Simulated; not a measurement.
Results of a calculation; reference values are marked as such.
Sc IV, configuration [Ar]. Code: a radial shooting solver on a logarithmic mesh with Libxc functionals. Model: Dirac Kohn-Sham, BLYP, spin-unpolarised, spherical densities, point nucleus.

Unscreened Slater integrals over Kohn-Sham orbitals (cm^-1). Large and small components are both included.

F0(3p3/2,3p3/2): 174950
F2(3p3/2,3p3/2): 88147
F0(3p3/2,3p1/2): 175500
G2(3p3/2,3p1/2): 88380
F0(3p3/2,3s1/2): 180740
G1(3p3/2,3s1/2): 120300
F0(3p3/2,2p3/2): 237590
F2(3p3/2,2p3/2): 45828
G0(3p3/2,2p3/2): 18173
G2(3p3/2,2p3/2): 18736
F0(3p1/2,3p1/2): 176050
F0(3p1/2,3s1/2): 181340
G1(3p1/2,3s1/2): 120710
F0(3p1/2,2p3/2): 238950
G2(3p1/2,2p3/2): 18772
F0(3s1/2,3s1/2): 187200
F0(3s1/2,2p3/2): 248690
G1(3s1/2,2p3/2): 20233
F0(2p3/2,2p3/2): 650780
F2(2p3/2,2p3/2): 304670

Run time: the calculation behind this needed 0.07 s of wall time on one thread (processor not recorded).
